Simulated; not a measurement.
`C[Si](C)(C)[CH2][In]([Cl])[Cl]` and `C[Si](C)(C)C[Si](C)(F)F` differ in one atom or group.

PBE0-D4/def2-TZVP geometries, multiplicity 1. Each molecule was computed in one conformer, which needn't be the lowest.

Elements past krypton have def2 core potentials.

```
                                          property  `C[Si](C)(C)[CH2][In]([Cl])[Cl]`
size of the dipole moment (ωB97M-V/def2-TZVPP) / D                              4.26
               LUMO energy (B3LYP/def2-TZVPP) / eV                             -1.88
           HOMO–LUMO gap (ωB97M-V/def2-TZVPP) / eV                             10.31
                 HOMO energy (PBE/def2-TZVPP) / eV                             -6.91
                HOMO energy (PBE0/def2-TZVPP) / eV                             -8.10
             HOMO energy (ωB97M-V/def2-TZVPP) / eV                            -10.20
```

Give the same properties after the change, and the shifts. (Estimate.)

Computed: 
```json
{"property": "size of the dipole moment (ωB97M-V/def2-TZVPP) / D", "`C[Si](C)(C)C[Si](C)(F)F`": "2.15", "shift": "-2.11"}
{"property": "LUMO energy (B3LYP/def2-TZVPP) / eV", "`C[Si](C)(C)C[Si](C)(F)F`": "0.39", "shift": "2.27"}
{"property": "HOMO–LUMO gap (ωB97M-V/def2-TZVPP) / eV", "`C[Si](C)(C)C[Si](C)(F)F`": "12.45", "shift": "2.14"}
{"property": "HOMO energy (PBE/def2-TZVPP) / eV", "`C[Si](C)(C)C[Si](C)(F)F`": "-6.88", "shift": "0.03"}
{"property": "HOMO energy (PBE0/def2-TZVPP) / eV", "`C[Si](C)(C)C[Si](C)(F)F`": "-8.18", "shift": "-0.08"}
{"property": "HOMO energy (ωB97M-V/def2-TZVPP) / eV", "`C[Si](C)(C)C[Si](C)(F)F`": "-10.38", "shift": "-0.18"}
```

With PBE0 the HOMO falls by 0.08 eV and the LUMO rises by 2.31 eV, so the gap widens by about 2.39 eV. PBE moves the HOMO by 0.03 eV and ωB97M-V by -0.18 eV. Dipoles are sizes alone; their direction can turn.

Positive LUMOs are unbound, so they and the gaps depend on the basis.

B3LYP here is the variant with VWN-RPA as its local correlation; programs differ in this.

Wall-clock times of runs on species here (19 to 23 atoms): PBE0-D4/def2-TZVPP single point (2 runs), 3.1 to 4.2 s each; B97M-V/def2-TZVPP single point (2 runs), 4.6 to 5.5 s each; wB97M-V/def2-TZVPP single point (2 runs), 7.5 to 9.5 s each; PBE0-D4/def2-TZVP relaxation (2 runs), 29 to 47 s each. They ran on one NVIDIA H100 GPU, with 4 to 6 threads of AMD EPYC 7R13 (where recorded). Some hosts and some GPUs were shared, and the program was a development build.
